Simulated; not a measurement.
`CO[SiH](Cl)C#N` + H₂ → `CO[SiH2]C#N` + HCl at 700 K and 1 bar (hydrogenolysis of the Si–Cl bond).

Calculated with an electronic-structure code (gas phase, PBE0-D4/def2-TZVP geometries, no zero-point term in ΔE). CCSD(T)/CBS adds triple-zeta CCSD(T) − MP2 to the extrapolated MP2 energy (def2 sets, frozen cores). This one scheme is used for every species. One conformer a species, not always the lowest.

```csv
species,CCSD(T)/CBS energy (Eh),H − E (kJ/mol),S (J/(mol·K))
`CO[SiH](Cl)C#N`,-957.32533,244.2,494.4
H₂,-1.17544,46.8,155.3
`CO[SiH2]C#N`,-498.08666,253.2,455.0
HCl,-460.38127,38.4,211.8
```

H − E and S are ideal-gas, rigid-rotor, harmonic terms from PBE0-D4/def2-TZVP, for one conformer and one mirror image of each species. For small species the MP2-based limit differs from directly extrapolated CCSD(T) by up to some mEh (0.8 for H₂); such offsets cancel only in part. 1 Eh = 2625.50 kJ/mol, R = 8.31446 J/(mol·K).

Question: By hand: ΔE, ΔH, ΔS and ΔG.

Answer: ΔE = (-498.08666) + (-460.38127) − (-957.32533) − (-1.17544) = 0.03284 Eh = 86.2 kJ/mol. Δ(H − E) = 253.2 + 38.4 − 244.2 − 46.8 = 0.6, so ΔH = 86.8 kJ/mol. ΔS = 455.0 + 211.8 − 494.4 − 155.3 = 17.1 J/(mol·K). ΔG = 86.8 − 700 × (17.1)/1000 = 74.8 kJ/mol.

Question: By hand: the equilibrium constant, and the temperature at which ΔG would vanish if ΔH and ΔS stayed fixed.

Answer: log₁₀ K = −ΔG/(RT ln 10) = -5.6. ΔG = 0 at ΔH/ΔS = 5076 K, far beyond where these terms or the molecules hold.

ΔH outweighs TΔS. A doubt of 5 kJ/mol in ΔE shifts log₁₀ K by 0.4 here. Other conformers and mirror images would add mixing entropy, several J/(mol·K) or more a flexible species. These are equilibria of isolated gas molecules and say nothing of rates. Largest T1 diagnostic: 0.012 (customary marks: 0.02 for closed shells, 0.045 for open ones).

Wall times of runs on species here (2 to 10 atoms): PBE0-D4/def2-TZVP relaxation (4 runs), 0.15 to 60 s each; PBE0-D4/def2-TZVP vibrational analysis (4 runs), 0.15 s to 3.2 min each. They ran on 2 to 4 threads of Arm Neoverse N1 or Arm Neoverse V1 (where recorded). Some hosts were shared, and the program was a development build.
